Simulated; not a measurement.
Z-matrix (Å, degrees):
```
N
Ga 1 1.8602
N 2 1.8599 1 119.80
Ga 3 1.8573 2 119.51 1 -179.75
N 4 1.8468 3 117.71 2 179.62
H 5 1.0246 4 117.92 3 -179.96
Ga 5 1.8463 6 117.12 4 -179.56
N 4 1.8470 5 124.43 6 -0.10
H 8 1.0247 4 117.80 5 0.07
Ga 8 1.8467 9 117.07 4 179.51
Ga 1 1.8602 2 120.05 3 179.45
N 11 1.8599 1 119.79 2 -179.51
Ga 12 1.8574 11 119.51 1 179.90
N 13 1.8468 12 117.71 11 179.95
H 14 1.0246 13 117.92 12 -179.69
Ga 14 1.8463 15 117.12 13 -179.96
N 13 1.8470 14 124.43 15 0.27
H 17 1.0247 13 117.80 14 0.04
Ga 17 1.8468 18 117.07 13 179.94
Ga 12 1.8611 13 119.89 14 -0.31
N 20 1.8609 12 119.35 13 -179.93
Ga 21 1.8586 20 119.48 12 179.66
N 22 1.8446 21 118.20 20 -179.85
H 23 1.0238 22 118.44 21 -179.98
Ga 23 1.8446 24 118.44 22 179.29
N 25 1.8473 23 123.94 24 -0.16
H 26 1.0246 25 117.74 23 0.05
Ga 26 1.8457 27 117.18 25 179.41
N 22 1.8473 23 123.94 24 0.22
H 29 1.0246 22 117.74 23 0.18
Ga 29 1.8457 30 117.18 22 -179.67
N 25 1.8586 23 118.20 24 -179.95
Ga 32 1.8609 25 119.48 23 179.66
Ga 1 1.8621 2 119.97 3 0.12
N 16 1.8626 14 116.05 15 -179.91
N 7 1.8626 5 116.05 6 179.99
N 19 1.8634 17 115.71 18 179.95
Ga 37 1.8627 19 117.87 17 -179.59
N 38 1.8627 37 118.86 19 179.80
H 19 1.5691 17 121.85 18 -0.05
H 10 1.5691 8 121.85 9 0.01
H 28 1.5696 26 121.92 27 0.03
H 31 1.5697 29 121.92 30 0.03
H 7 1.5697 5 121.84 6 0.01
H 16 1.5697 14 121.84 15 0.13
H 38 1.5719 39 120.57 10 0.13
```
Charge 0, spin multiplicity 1.

Problem. What is the computed HOMO, LUMO and dipole moment (PBE-D3(BJ)/def2-SVP)?

Solution. 
```yaml
HOMO: -5.29 eV
LUMO: -1.99 eV
dipole_moment: 1.09 D
```
